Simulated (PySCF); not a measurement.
Caution: the highest occupied level lies above zero: the isolated polyanion is unbound against loss of an electron, or held by its Coulomb barrier alone, so the level follows the basis. Caution: the restricted solution is unstable towards spin-unrestricted or complex orbitals, so a lower solution exists and this singlet may not be the ground state.  The multiplicity was assumed; other spin states weren't computed. def2 core potentials replace the inner electrons of Re. The geometry has D4h symmetry (within 0.05 Å) and had no frequency check at the DFT level, so a distortion to lower symmetry isn't ruled out.

B3LYP has the VWN-RPA correlation part, as in Gaussian. 

**[Re2Br8]2-, eclipsed (charge -2, multiplicity 1)**

These are B3LYP-D3(BJ)/def2-SVPD // PBE-D3(BJ)/def2-SVP (PySCF 2.14.0) values and carry that method's errors.

```json
{
  "HOMO": "0.35 eV",
  "total_energy": "-20748.2044 Ha",
  "cost": "very roughly 110 core-minutes"
}
```

Bonded distances (Å): Re1–Re2 2.235, Re1–Br3 2.524, Re1–Br4 2.524, Re1–Br5 2.524, Re1–Br6 2.524, Re2–Br7 2.524, Re2–Br8 2.524, Re2–Br9 2.524, Re2–Br10 2.524. Bond angles (°): Re2–Re1–Br3 104.6, Re2–Re1–Br4 104.6, Re2–Re1–Br5 104.6, Re2–Re1–Br6 104.6, Br3–Re1–Br4 86.4, Br3–Re1–Br5 150.9, Br3–Re1–Br6 86.4, Br4–Re1–Br5 86.4, Br4–Re1–Br6 150.9, Br5–Re1–Br6 86.4, Re1–Re2–Br7 104.6, Re1–Re2–Br8 104.6, Re1–Re2–Br9 104.6, Re1–Re2–Br10 104.6, Br7–Re2–Br8 86.4, Br7–Re2–Br9 150.9, Br7–Re2–Br10 86.4, Br8–Re2–Br9 86.4, Br8–Re2–Br10 150.9, Br9–Re2–Br10 86.4.
Charge -2, spin multiplicity 1.
